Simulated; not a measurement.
Starting geometry of a relaxation: C2H9FSi2 (intended: SMILES CC[SiH2][SiH2]F), all coordinates scaled by 1.20.

```xyz
14

C     -2.6875    -0.1206     0.1996
C     -0.9845    -0.7455    -0.0189
Si     0.5022     0.9385     0.0518
Si     2.9708    -0.0495    -0.2740
F      3.3647    -1.3728     1.2049
H     -2.9952     0.7377    -0.7731
H     -2.8116     0.4852     1.3807
H     -3.5440    -1.1401     0.1531
H     -0.6989    -1.6141     0.9502
H     -0.8818    -1.3627    -1.1953
H      0.3970     1.7530     1.6134
H      0.1539     2.0879    -1.2407
H      4.1435     1.2676    -0.2160
H      3.0715    -0.8647    -1.8355
```
Charge 0, spin multiplicity 1.

The numbers are results of PBE0/def2-TZVP, restricted, not measurements.

After 10 energy evaluations the energy has fallen by 199.4 kcal/mol and the intended bonds are there. Against the start: Newly counted as bonds, among others: C1–C2 (1.83 → 1.53 Å), C1–H6 (1.33 → 1.09 Å), C1–H7 (1.33 → 1.09 Å), C1–H8 (1.33 → 1.09 Å), C2–Si3 (2.25 → 1.88 Å), C2–H9 (1.33 → 1.10 Å), C2–H10 (1.33 → 1.10 Å), Si3–Si4 (2.68 → 2.35 Å). The end point (C1): minimum.

Final geometry:
```xyz
14

C     -2.3223    -0.1116     0.1755
C     -0.8919    -0.6132    -0.0053
Si     0.3984     0.7567     0.0513
Si     2.5853    -0.0433    -0.2336
F      2.9354    -1.1089     0.9222
H     -2.5982     0.5995    -0.6073
H     -2.4491     0.3947     1.1357
H     -3.0403    -0.9351     0.1403
H     -0.6419    -1.3449     0.7703
H     -0.7886    -1.1388    -0.9605
H      0.3147     1.4931     1.3455
H      0.1552     1.7452    -1.0413
H      3.5925     1.0484    -0.1550
H      2.7510    -0.7420    -1.5375
```

Bonds are judged by distance (1.2 times the sum of covalent radii, 1.32 for bridging hydrogen, 1.5 where pieces are held stiffly; atoms across a flat four-ring of two O, N, S or halogen bridges, and doubly bridged s-block atoms, are not joined).
